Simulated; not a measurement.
Gas-phase electronic energies from the program, PBE0-D4/def2-TZVP geometries. CCSD(T)/CBS is the MP2 limit (def2-TZVPP, def2-QZVPP) plus CCSD(T) − MP2 in def2-TZVPP, frozen cores. Functionals use def2-TZVPP. For Se outer-core shells are correlated without core-valence functions, which leaves a few kJ/mol of doubt a bond. Scalar relativity is left out up to krypton. One conformer a species, not always the lowest.

Reaction (formal exchange of groups at the Se–Si bond): `P[SiH2][SeH]` + `COCF` → `COC[SeH]` + `F[SiH2]P`

**Question.** Is it downhill or uphill in electronic energy at CCSD(T)/CBS, and by how much? (An estimate is asked.)

**Answer.** The calculation gave: Downhill: ΔE = -74.6 kJ/mol.

**Question.** What do these levels give: PBE-D4, r2SCAN-D4, ωB97X-V, CCSD/def2-TZVPP, CCSD(T)/def2-TZVPP, MP2/CBS(def2)? (An estimate is asked.)

**Answer.** The program gave: PBE-D4 -62.7, r2SCAN-D4 -68.4, ωB97X-V -65.8, CCSD/def2-TZVPP -73.4, CCSD(T)/def2-TZVPP -73.9, MP2/CBS(def2) -79.8 kJ/mol.

Largest T1 diagnostic among the species: 0.013.

In def2-TZVPP, CCSD(T) changes the Hartree–Fock value by −9.1 kJ/mol (the triples alone add −0.4 kJ/mol) and MP2 changes it by −14.3 kJ/mol.

Wall times of runs on species here (7 to 10 atoms): PBE-D4/def2-TZVPP single point (4 runs), 1.3 to 3.4 s each; CCSD(T)/def2-TZVPP single point (4 runs), 29 s to 1.8 min each. They ran on 2 to 4 threads of Arm Neoverse V1 or Arm Neoverse V2. The hosts were shared, so the times are rough. The program was a development build.
